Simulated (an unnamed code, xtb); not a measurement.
CH9FGe2N2: which of two isomers lies lower

Structure I: `C[NH][Ge@H]([F])[GeH2][NH2]`, a singlet. Structure II: `C[NH][GeH2][NH][GeH2][F]`, a singlet. Both are isolated molecules in the gas phase, relaxed with B3LYP/def2-SVP, each in the lowest conformer that the search found.

Estimate which is lower in electronic energy at CCSD(T)/def2-SVP + ΔMP2/def2-TZVPP, and by roughly how much.

Too close to call at this level: CCSD(T)/def2-SVP + ΔMP2/def2-TZVPP gives E(II) − E(I) = −0.92 kcal/mol.

How the difference moves with the method:

| level | geometry | E(II) − E(I) (kcal/mol) | departure from the last row (kcal/mol) | job, with rough time for the two |
| --- | --- | --- | --- | --- |
| B3LYP/def2-SVP | B3LYP/def2-SVP | +0.14 | +1.06 | optimisation, 95 s |
| HF/def2-SVP | B3LYP/def2-SVP | −4.85 | −3.93 | part of the CCSD(T) run |
| MP2/def2-SVP | B3LYP/def2-SVP | −4.42 | −3.50 | part of the CCSD(T) run |
| CCSD(T)/def2-SVP | B3LYP/def2-SVP | −3.50 | −2.58 | single point |
| CCSD(T)/def2-SVP + ΔMP2/def2-TZVPP | B3LYP/def2-SVP | −0.92 |  | single point, 2.5 min |

As drawn, II has 1 Ge–N, 1 Ge–H in place of 1 Ge–Ge, 1 N–H.

The largest departure from CCSD(T)/def2-SVP + ΔMP2/def2-TZVPP is that of HF/def2-SVP, 3.93 kcal/mol. Levels run at GFN2-xTB geometries aren't shown. The last row adds to CCSD(T) the change of the MP2 difference between the two basis sets, here +2.58 kcal/mol.

With thermal terms from frequencies at re-optimised GFN2-xTB minima (ideal gas, soft modes damped towards free rotors, one conformer each, 298.15 K, 1 atm): the zero-point term adds −1.17 kcal/mol; ΔH is −2.48 and ΔG −1.70 kcal/mol.

The correlated steps freeze 22 core orbitals; the filled d shell of Ge is correlated, in a basis made for valence electrons. Mirror images aren't counted in ΔG. Programs: unnamed code, xtb 6.7.1; the last row on 4 threads of Arm Neoverse V2 on a shared host.

Wall time of the runs with 15 atoms in the input: unnamed code (10 runs), 0.3 to 66 s each. They ran on 4 threads of Arm Neoverse V2. The times give a sense of scale. The machines were shared, so the times are rough. The unnamed code was a development build.
